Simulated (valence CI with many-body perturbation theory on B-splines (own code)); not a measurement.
## Missing levels of Bk²⁵⁺

Calculated by configuration interaction combined with many-body perturbation theory (CI+MBPT): four valence electrons over a frozen Dirac-Fock core [Xe] 4f14, radial functions for each j: 7 s, 7 p, 8 d, 6 f, 4 g, 1 h, with the one-electron correlation potential Σ1, the two-electron term Σ2, the three-electron term Σ3, Breit, model QED; selected CI, second order for the rest, scaled by the run's own slope (own B-spline code, finite nucleus).

No measured levels were compared; by estimate terms of the open shell hold to 2 to 4 % of their energy, and close levels can change places. Excitations out of the core, of the other parity, are not computed and may begin above about 90.3 eV (a cautious bound); beyond it only levels of the ground parity were kept, without lifetimes.

| Level | E (eV) |
| --- | --- |
| (5d3/2^4) J=0 | 0.000 |
| (5d3/2^3 5d5/2) J=1 | 12.882 |
| (5d3/2^3 5d5/2) J=4 | 16.083 |
| (5d3/2^3 5d5/2) J=2 | ? |
| (5d3/2^3 5d5/2) J=3 | 17.244 |
| (5d3/2^2 5d5/2^2) J=0 [a] | 28.038 |
| (5d3/2^2 5d5/2^2) J=2 [a] | 28.196 |
| (5d3/2^2 5d5/2^2) J=4 [a] | 28.900 |
| (5d3/2^2 5d5/2^2) J=3 [a] | ? |
| (5d3/2^2 5d5/2^2) J=5 | ? |
| (5d3/2^2 5d5/2^2) J=1 | 31.206 |
| (5d3/2^2 5d5/2^2) J=6 | 31.323 |
| (5d3/2^2 5d5/2^2) J=3 [b] | ? |
| (5d3/2^2 5d5/2^2) J=4 [b] | ? |
| (5d3/2^2 5d5/2^2) J=2 [b] | 32.630 |
| (5d3/2^2 5d5/2^2) J=2 [c] | ? |
| (5d3/2^2 5d5/2^2) J=4 [c] | 36.709 |
| (5d3/2^2 5d5/2^2) J=2 [d] | 39.515 |
| (5d3/2^2 5d5/2^2) J=0 [b] | 43.093 |
| (5d3/2 5d5/2^3) J=4 [a] | 44.206 |

Levels are named by their leading jj configuration (3d3/2^4 stands for four electrons in 3d with j = 3/2), which in mixed levels can hold well under half, so a name can repeat and another be missing. Letters in brackets count levels of one name in rising energy.

(1) The levels stand in rising order. What does the calculation give for the missing energies?

Results:

(1) (5d3/2^3 5d5/2) J=2 16.412; (5d3/2^2 5d5/2^2) J=3 [a] 29.141; (5d3/2^2 5d5/2^2) J=5 30.381; (5d3/2^2 5d5/2^2) J=3 [b] 32.136; (5d3/2^2 5d5/2^2) J=4 [b] 32.419; (5d3/2^2 5d5/2^2) J=2 [c] 35.660.

Timing: the run behind this took 3.9 min (wall time) on one thread of Intel Xeon at 2.3 GHz. The host was shared with other jobs.
